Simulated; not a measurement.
Reactions of C2H9NSSi (`CNC([SiH3])S`).

Gas-phase electronic energies from the program, PBE0-D4/def2-TZVP geometries. CCSD(T)/CBS is the MP2 limit (def2-TZVPP, def2-QZVPP) plus CCSD(T) − MP2 in def2-TZVPP, frozen cores. This one scheme is used for every species. For Br, Ga outer-core shells are correlated without core-valence functions, which leaves a few kJ/mol of doubt a bond. Scalar relativity is left out up to krypton. One conformer a species, not always the lowest.

Q: Order these by ΔE at CCSD(T)/CBS, lowest first. (Best estimate.)
A. `CNC([SiH3])S` + `[OH][Ga]([Br])[Br]` → `[SiH3][O][Ga]([Br])[Br]` + `CNCS`
B. `CNC([SiH3])S` + `NCF` → `CNCF` + `NC([SiH3])S`
C. `CNC([SiH3])S` + H–F → `FC([SiH3])S` + CH₃NH₂
D. `CNC([SiH3])S` + `[OH][Al]([SH])[Cl]` → `[SiH3][O][Al]([SH])[Cl]` + `CNCS`
E. `CNC([SiH3])S` + `[NH2][AlH][OH]` → `[OH][AlH][NH][SiH3]` + `CNCS`
F. `CNC([SiH3])S` + `OCCO` → `COCCO` + `NC([SiH3])S`
G. `CNC([SiH3])S` + `[SiH3]P` → `[SiH3]P[SiH3]` + `CNCS`

A: D (-111.6 kJ/mol), A (-102.8 kJ/mol), E (-56.9 kJ/mol), G (-33.1 kJ/mol), B (+2.3 kJ/mol), F (+10.6 kJ/mol), C (+36.2 kJ/mol).

Largest T1 diagnostic: 0.013, for `[SiH3]P[SiH3]`.

Wall times of runs on species here: PBE0-D4/def2-TZVP vibrational analysis (14 runs), 1.2 s to 3 min each. They ran on 2 to 4 threads of various AMD EPYC, Arm Neoverse and Intel Xeon processors (where recorded), plus one NVIDIA H100 GPU for one of the runs. Some shared hosts and GPUs; development build.
